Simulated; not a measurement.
Se2.75+, 31.25 electrons, occupied as [Ar] 3d10 4s2 4p(up 1, down 0.25) (fractional occupations, a model configuration).

Calculated with a radial shooting solver on a logarithmic mesh with Libxc functionals: scalar-relativistic Kohn-Sham, PBE, spin-polarised, spherical densities, finite nucleus; Fermi nuclear charge, rms radius 4.14 fm.

Energy parts (Ry):
total: -4855.98663
kinetic: 4955.33369
electron-nucleus: -11632.35085
Hartree: 1994.81956
exchange-correlation: -173.78902

Orbitals (lengths in bohr, moments of r in powers of bohr; <r^-3> diverges for s and p1/2):
| orbital | occ. | eigenvalue (Ry) | <r^2> | <1/r> | <r^-3> | <r^4> |
|---|---|---|---|---|---|---|
| 1s up | 1 | -921.5662 | 0.002616 | 34.56 | - | 0.00001763 |
| 1s down | 1 | -921.5623 | 0.002616 | 34.56 | - | 0.00001763 |
| 2s up | 1 | -120.5620 | 0.04527 | 7.632 | - | 0.003545 |
| 2s down | 1 | -120.5602 | 0.04527 | 7.632 | - | 0.003545 |
| 2p up | 3 | -106.3403 | 0.03585 | 7.475 | 1227 | 0.002580 |
| 2p down | 3 | -106.3368 | 0.03585 | 7.475 | 1227 | 0.002580 |
| 3s up | 1 | -18.11164 | 0.3791 | 2.489 | - | 0.2293 |
| 3s down | 1 | -18.10636 | 0.3789 | 2.489 | - | 0.2290 |
| 3p up | 3 | -13.66230 | 0.4071 | 2.337 | 174.2 | 0.2828 |
| 3p down | 3 | -13.65618 | 0.4068 | 2.337 | 174.2 | 0.2819 |
| 3d up | 5 | -6.31749 | 0.4912 | 2.036 | 20.03 | 0.5338 |
| 3d down | 5 | -6.30870 | 0.4886 | 2.039 | 20.07 | 0.5258 |
| 4s up | 1 | -3.43719 | 3.092 | 0.7997 | - | 14.53 |
| 4s down | 1 | -3.36783 | 3.089 | 0.8023 | - | 14.58 |
| 4p up | 1 | -2.50266 | 4.127 | 0.6852 | 17.03 | 26.55 |
| 4p down | 0.25 | -2.43185 | 4.161 | 0.6845 | 17.06 | 27.16 |

The highest occupied level is 4p down at -33.087 eV. Summed over all electrons, <r^2> = 19.76 bohr^2, which gives a Langevin (diamagnetic) susceptibility term of -15.6 x 10^-6 cm^3/mol. The spin density at the nucleus is -0.4422 e/bohr^3 (1s -0.0991, 2s 0.0362, 3s 0.0066, 4s -0.3859).

Cost: the calculation behind this took 0.22 s on one thread (processor not recorded).
